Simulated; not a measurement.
`CO[SiH](O)[SiH](O)O` + `ClC[CH2][InH2]` → `CO[Si@@H](O)[Si@@H](O)Cl` + `OC[CH2][InH2]`  (redistribution)

Gas-phase electronic energies from the program, PBE0-D4/def2-TZVP geometries. CCSD(T)/CBS is the MP2 limit (def2-TZVPP, def2-QZVPP) plus CCSD(T) − MP2 in def2-TZVPP, frozen cores. DFT in def2-TZVPP. B3LYP here is the variant with VWN-RPA as its local correlation; programs differ in this. def2 core potentials past Kr. For In outer-core shells are correlated without core-valence functions, which leaves a few kJ/mol of doubt a bond. Each species was taken in one conformer, which may not be the lowest. Close contacts that the SMILES don't draw, and that count in the energies: In···Cl 2.94 Å in `ClC[CH2][InH2]`; In···O 2.48 Å in `OC[CH2][InH2]`.

```json
{"level": "PBE-D4", "ΔE (kJ/mol)": "6.1"}
{"level": "r2SCAN-D4", "ΔE (kJ/mol)": "8.1"}
{"level": "ωB97X-V", "ΔE (kJ/mol)": "5.5"}
{"level": "B3LYP", "ΔE (kJ/mol)": "10.6"}
{"level": "SCS-MP2/def2-TZVPP", "ΔE (kJ/mol)": "11.3"}
{"level": "SCS-MP2/def2-QZVPP", "ΔE (kJ/mol)": "13.1"}
{"level": "HF/CBS(def2)", "ΔE (kJ/mol)": "11.1"}
{"level": "MP2/CBS(def2)", "ΔE (kJ/mol)": "13.8"}
```

(1) What does CCSD(T)/CBS give? (Estimate.)

Largest T1 diagnostic among the species: 0.013.

Answers

(1) The program gave: +11.6 kJ/mol. The listed levels differ from it by -5.5, -3.5, -6.1, -1.0, -0.3, 1.5, -0.5, 2.2 kJ/mol.

CCSD(T)/CBS has its own doubt, a few kJ/mol and more with outer-core shells, so smaller differences from it don't rank the levels.

Wall times of runs on species here (10 to 15 atoms): PBE-D4/def2-TZVPP single point (4 runs), 2.4 to 9.5 s each on 2 to 4 threads, plus one NVIDIA H100 GPU for 2 of the runs; PBE0-D4/def2-TZVP vibrational analysis (2 runs), 2.3 to 2.5 min each on 4 threads. They ran on various AMD EPYC and Arm Neoverse processors. The hosts and some GPUs were shared with other jobs. The program was a development build.
